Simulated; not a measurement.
Consider the silylene formation by 1,1-elimination: `FCN[SiH2]Cl` → `NCF` + `[SiH]Cl`.

Gas-phase electronic energies from the program, PBE0-D4/def2-TZVP geometries. CCSD(T)/CBS is the MP2 limit (def2-TZVPP, def2-QZVPP) plus CCSD(T) − MP2 in def2-TZVPP, frozen cores. This one scheme is used for every species. Functionals use def2-TZVPP. One conformer a species, not always the lowest.

`FCN[SiH2]Cl`:

Z-matrix (Å, degrees):
```
C
N 1 1.409
F 1 1.392 2 111.7
H 1 1.093 2 110.4 3 118.6
H 1 1.093 2 111.9 3 -118.7
Si 2 1.709 1 125.3 3 -100.3
H 2 1.008 1 114.8 3 79.5
Cl 6 2.064 2 113.0 1 -91.8
H 6 1.478 2 109.0 1 150.4
H 6 1.477 2 108.2 1 25.7
```

`NCF`:

```xyz
7

N    -0.513    0.093   -0.726
C     0.068   -0.102    0.536
F     1.466    0.049    0.544
H    -0.374    1.028   -1.081
H    -0.199   -0.581   -1.410
H    -0.319    0.630    1.247
H    -0.129   -1.116    0.890
```

`[SiH]Cl`:

Z-matrix (Å, degrees):
```
Si
Cl 1 2.077
H 1 1.529 2 94.7
```

CCSD(T)/CBS gives +249.5 kJ/mol.

**Question.** Another level gave +240.9 kJ/mol. Which?
A. PBE-D4/def2-TZVPP
B. LDA (SPW92)/def2-TZVPP
C. CAM-B3LYP-D4/def2-TZVPP
D. B2PLYP/def2-TZVPP

**Answer.** D. B2PLYP 240.9, PBE-D4 236.4, CAM-B3LYP-D4 252.4, LDA (SPW92) 264.6 kJ/mol.

**Question.** What do rigid-rotor, harmonic-oscillator terms from PBE0-D4/def2-TZVP frequencies (298.15 K, 1 bar) make of the CCSD(T)/CBS value? (Estimate.)

**Answer.** Computed: ΔZPE = -3.7 kJ/mol, ΔH = +248.2 kJ/mol, ΔS = 156 J/(mol·K), ΔG = +201.6 kJ/mol. Modes under 50 cm⁻¹ make the entropy rough.

Largest T1 diagnostic among the species: 0.013.

Leaving LDA and LC-ωPBE aside and taking each functional with its dispersion term where it has one, the values, not all of them listed here, spread over 42.6 kJ/mol, from BLYP-D4 to r2SCAN0-D4. LDA lies +37.5 kJ/mol from PBE without D4. From BLYP to BHLYP (50 % exact exchange), in def2-TZVPP and without D4, ΔE moves by +40.1 kJ/mol.

CCSD(T)/CBS has its own doubt, a few kJ/mol and more with outer-core shells, so smaller differences from it don't rank the levels.

Wall times of runs on species here (3 to 10 atoms): BLYP-D4/def2-TZVPP single point (3 runs), 0.85 to 1.2 s each; PBE-D4/def2-TZVPP single point (3 runs), 1.1 to 2.5 s each; B3LYP-D4/def2-TZVPP single point (3 runs), 1.3 to 4.5 s each; PBE0-D4/def2-TZVP relaxation (3 runs), 5.5 to 36 s each; MP2/def2-QZVPP single point (2 runs), 6 to 21 s each; PBE0-D4/def2-TZVP vibrational analysis (3 runs), 11 to 76 s each. They ran on 2 to 4 threads of Arm Neoverse V1 or Arm Neoverse V2 (where recorded). Some hosts were shared, so the times are rough. The program was a development build.
